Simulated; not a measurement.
Es II, configuration [Rn] 5f11 7s1.

Method: scalar-relativistic Kohn-Sham, PBEsol, spin-polarised, spherical densities, finite nucleus; open shells are filled with parallel spins first (spin-orbit coupling, left out, can overturn this in heavy ions); Fermi nuclear charge, rms radius 5.85 fm (estimated from 0.836 A^(1/3) + 0.57 fm); computed with a radial shooting solver on a logarithmic mesh with Libxc functionals.

Energy parts (Ry):
| part | energy |
|---|---|
| total | -67572.9650 |
| kinetic | 82103.1470 |
| electron-nucleus | -173465.8783 |
| Hartree | 24854.1470 |
| exchange-correlation | -1064.3806 |

Orbitals (lengths in bohr, moments of r in powers of bohr; r(90%) holds 90 % of the orbital's charge):
orbital  occ.  eigenvalue (Ry)  r(90%)       <r^4>   <1/r>
1s up       1        -10212.67  0.0228   1.313e-07   140.8
1s down     1        -10212.67  0.0228   1.313e-07   140.8
2s up       1        -1965.834  0.0802  0.00001730   33.24
2s down     1        -1965.832  0.0802  0.00001730   33.24
2p up       3        -1588.056  0.0799  0.00001708   26.56
2p down     3        -1588.055  0.0799  0.00001707   26.56
3s up       1        -508.0842   0.195   0.0006083   12.16
3s down     1        -508.0549   0.195   0.0006083   12.16
3p up       3        -404.9567   0.207   0.0007707   10.31
3p down     3        -404.9257   0.207   0.0007706   10.31
3d up       5        -325.2440   0.195   0.0006017   9.473
3d down     5        -325.2192   0.195   0.0006016   9.473
4s up       1        -135.0804   0.406     0.01184   5.331
4s down     1        -135.0604   0.406     0.01184   5.330
4p up       3        -101.4868   0.446     0.01712   4.592
4p down     3        -101.4695   0.446     0.01711   4.592
4d up       5        -71.13716   0.472     0.02106   4.143
4d down     5        -71.11776   0.472     0.02104   4.143
4f up       7        -40.24191   0.476     0.02166   3.805
4f down     7        -40.21278   0.476     0.02162   3.805
5s up       1        -31.27723   0.814      0.1947   2.462
5s down     1        -31.18842   0.814      0.1940   2.465
5p up       3        -20.53672   0.930      0.3301   2.095
5p down     3        -20.42494   0.929      0.3288   2.098
5d up       5        -10.21019    1.10      0.6415   1.757
5d down     5        -10.08087    1.10      0.6404   1.759
6s up       1         -4.81064    1.82       4.796   1.041
6s down     1         -4.69457    1.82       4.867   1.036
6p up       3         -2.34336    2.37       13.71  0.7949
6p down     3         -2.25297    2.37       13.89  0.7905
5f up       7         -0.88501    1.86       6.476   1.177
5f down     4         -0.75884    1.89       7.012   1.169
7s up       1         -0.72540    5.05       279.2  0.3567
7s down     0         -0.64426    5.08       288.3  0.3552

The highest occupied level is 7s up at -9.870 eV. Spin moment in Bohr magnetons: 4.

The run behind this took 0.35 s of wall time on one thread (processor not recorded).
